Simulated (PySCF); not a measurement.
**Electric field gradients of [RuCp(CO)2(N2)]+, [C$_{7}$H$_{5}$N$_{2}$O$_{2}$Ru]+**

Bonds: Ru1-C2, Ru1-C3, Ru1-C4, Ru1-C5, Ru1-C6, Ru1-C12, Ru1-C14, Ru1-N16, C2-C3, C2-C6, C3-C4, C4-C5, C5-C6, C12-O13, C14-O15, N16-N17. C2 carries H7; C3 carries H8; C4 carries H9; C5 carries H10; C6 carries H11.

Total charge +1.

Method: field gradients with picture change at PBE0/pcSseg-1 (x2c-TZVPall-2c with s functions decontracted on Ru), 2c X2C, spin–orbit coupling included (SNSO), gas phase, finite nuclei, structure from PBE0-D3(BJ)/def2-SVP; PySCF 2.14 with density-fitted X2C routines.

Quadrupole moments (barn): 17O -0.02558, 14N 0.02044.

**Question.** Give Vzz, the asymmetry η and eQq/h.

**Answer.** 
```json
{"nucleus": "17O", "atoms": "O13/O15", "Vzz (au)": "-0.341", "η": "0.37", "eQq/h (MHz)": "2.05"}
{"nucleus": "14N", "atoms": "N16", "Vzz (au)": "-0.699", "η": "0.00", "eQq/h (MHz)": "-3.35"}
{"nucleus": "14N", "atoms": "N17", "Vzz (au)": "-1.047", "η": "0.08", "eQq/h (MHz)": "-5.03"}
```

**Question.** What do the heavy atoms' gradients become without picture change?

**Answer.** 
```csv
atoms,with picture change,without
Ru1,1.690,1.689
```

Vzz in au. Without picture change the untransformed operator acts on decoupled orbitals, whose amplitude near the nucleus is too large, though p and d parts of opposite sign can make the total fall.

Cost: the PySCF run behind this (17 atoms in its input) took 13 min (wall time) on one thread of Arm Neoverse V1, with a peak memory of 2.3 GiB. The host was shared with other jobs, which can slow a run.
